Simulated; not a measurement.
Two members of one family (InSb nanocrystals, H-capped) that differ in charge, which shifts all levels, computed with an electronic-structure code in the gas phase; def2 core potentials for In, Sb, no spin–orbit coupling. The two geometries come from different levels. The structures are stationary points that may keep the symmetry of their start.

First: In12Sb12H32, cut from zinc blende (singlet, charge 0, r2SCAN-D4/def2-SVP geometry).

```xyz
56

In   -2.5416    4.4347    2.4480
In    3.5231    4.4315   -2.1812
In    5.1138   -0.3547   -0.0745
In   -1.9104    0.0852    4.6738
In    2.2494   -2.6584    3.1742
In    1.0999    1.5414    1.5371
In   -2.2594    2.2789   -1.8527
In    1.5093   -0.4326   -2.4542
In   -1.4967   -1.8513    0.5379
In   -5.4792    0.5994    1.3167
In    1.8761   -4.5845   -1.3221
In   -2.4122   -3.3247   -4.4663
Sb    2.2859    3.8992    0.3926
Sb   -0.7358    2.3742    3.5009
Sb   -3.7946    2.7625    0.4917
Sb    3.2328   -0.2193    2.1154
Sb    2.6892    1.9702   -3.4965
Sb    3.4991   -2.2050   -1.6067
Sb    0.3069   -1.7312    5.0728
Sb   -3.3378   -1.0234    2.4983
Sb    0.5976   -3.6619    1.1005
Sb   -0.3747    0.4595   -0.5912
Sb   -0.0553   -1.6170   -4.5530
Sb   -2.9913   -2.9939   -1.6394
H    -3.6143    4.7688    3.7596
H    -1.4625    5.5431    1.6703
H     2.5964    5.6817   -2.9117
H     5.2133    4.2495   -1.9302
H     6.5834   -1.0822    0.4541
H     4.9078    1.1447   -0.9373
H    -2.7324    0.2681    6.1829
H     3.4001   -3.7444    3.8700
H    -1.2553    3.6296   -2.2832
H    -3.0790    1.2535   -2.9891
H    -6.4587    1.0530    2.6633
H    -5.9601   -0.3294   -0.0623
H     2.8395   -5.9737   -0.9882
H     0.6761   -4.3851   -2.5685
H    -1.8070   -4.9257   -4.6318
H    -3.6364   -2.4657   -5.3121
H     3.3551    4.5006    1.5784
H     1.0813    5.0767    0.6378
H     0.2805    2.9776    4.7337
H    -4.9882    3.8447   -0.0798
H     4.0260    0.4930    3.4492
H     3.9968    1.4366   -4.4515
H     1.6892    2.3904   -4.8133
H     4.2985   -2.3737   -3.1087
H     1.1913   -1.1765    6.4223
H    -0.3010   -3.1241    5.8474
H    -3.9203   -2.5052    3.1170
H    -0.1764   -4.9980    1.8306
H    -0.3822   -0.3202   -5.6121
H     1.0837   -2.3741   -5.5719
H    -4.4949   -2.2053   -1.5106
H    -3.5444   -4.5074   -1.0764
```

```tsv
level	HOMO (eV)	LUMO (eV)	gap (eV)
PBE-D4/def2-SVP	-5.55	-2.89	2.67
PBE-D4/def2-TZVP	-5.62	-2.98	2.64
PBE0-D4/def2-SVP	-6.39	-2.29	4.10
PBE0-D4/def2-TZVP	-6.42	-2.35	4.08
```

Second: In13Sb14H34⁺, cut from wurtzite (singlet, charge 1, PBE-D4/def2-SVP geometry).

```xyz
61

Sb    0.975    4.892   -0.813
In   -1.438    3.936   -2.177
Sb   -3.331    4.064   -0.008
Sb   -0.579    3.630    3.470
In   -3.116    2.571    2.448
Sb    3.345    2.248   -3.050
In    3.279    3.224   -0.338
In    0.968    1.252   -4.448
Sb   -1.061    1.172   -2.506
In   -3.486    0.157   -3.906
Sb    2.176    1.028    1.089
In    1.804    2.026    3.724
In   -0.198   -0.091   -0.098
Sb   -2.531   -0.023    1.541
Sb   -4.090   -1.934   -2.054
In   -5.094   -1.128    0.497
Sb    0.409   -0.133    5.032
In   -2.111   -1.252    4.033
Sb    1.679   -1.526   -4.736
Sb    4.462   -1.997   -1.284
In    4.338   -0.798    1.336
In    2.174   -3.330   -2.543
Sb   -0.006   -2.840   -0.839
In   -2.348   -4.198   -2.084
Sb    3.084   -3.111    2.516
In    0.777   -4.466    1.314
Sb   -1.231   -3.896    3.302
H     1.544    6.314   -1.590
H     0.603    5.658    0.679
H    -1.776    5.049   -3.467
H    -3.830    5.680    0.288
H    -4.804    3.526   -0.701
H    -0.123    5.079    2.669
H    -0.845    4.364    5.001
H    -4.343    2.960    3.612
H     4.096    3.468   -3.998
H     4.652    1.137   -3.147
H     4.710    4.016    0.243
H     0.861    2.106   -5.956
H    -4.552    1.520   -3.715
H    -2.763   -0.462   -5.364
H     3.134    2.732    4.586
H    -5.509   -2.604   -2.770
H    -6.039    0.331    0.390
H    -5.306   -2.484    1.569
H     0.215    0.331    6.675
H     1.572   -1.359    5.344
H    -3.243   -1.230    5.351
H     2.828   -1.746   -5.993
H     0.346   -2.220   -5.561
H     5.182   -0.838   -2.329
H     5.806   -3.066   -1.273
H     5.842   -0.283    2.032
H     2.706   -4.906   -3.040
H    -1.715   -4.507   -3.678
H    -2.745   -5.341   -0.832
H     2.816   -2.740    4.171
H     4.330   -4.257    2.803
H     1.177   -6.151    1.187
H    -2.644   -4.665    2.710
H    -1.032   -4.888    4.689
```

Problem. Estimate how these quantities change from the first to the second (second minus first).

Solution. 
```tsv
level	Δ HOMO (eV)	Δ LUMO (eV)	Δ gap (eV)
PBE-D4/def2-SVP	-2.02	-2.46	-0.44
PBE-D4/def2-TZVP	-2.02	-2.44	-0.42
PBE0-D4/def2-SVP	-2.02	-2.46	-0.44
PBE0-D4/def2-TZVP	-2.02	-2.44	-0.42
```

Wall time of the runs: PBE-D4/def2-SVP single point (3 runs, 56 to 61 atoms), 4.6 to 10 s each on one NVIDIA H100 GPU, with 10 to 11 threads; PBE-D4/def2-TZVP single point (5 runs, 56 to 61 atoms), 10 to 27 s each on one NVIDIA H100 GPU, with 10 to 11 threads; PBE0-D4/def2-SVP single point (5 runs, 56 to 61 atoms), 7.5 to 67 s each on one NVIDIA H100 GPU, with 10 to 11 threads; PBE-D4/def2-SVP relaxation (61 atoms), 37 s on one NVIDIA H100 GPU, with 10 threads; PBE0-D4/def2-TZVP single point (5 runs, 56 to 61 atoms), 15 to 85 s each on one NVIDIA H100 GPU, with 10 to 11 threads; r2SCAN-D4/def2-SVP relaxation (56 atoms), 1.9 min on one NVIDIA H100 GPU, with 11 threads. They ran on one NVIDIA H100 GPU, with 10 to 11 threads of AMD EPYC 7R13. Launch command of the longest: `dft run in.yaml --threads 11 --pin off --events-out ev --progress --plain --max-ram 110592MiB --backend cuda --devices 0, --max-vram 75GiB`. The times give a sense of scale, and aren't a controlled comparison. The hosts were shared, so the times are rough. The program was a development build.
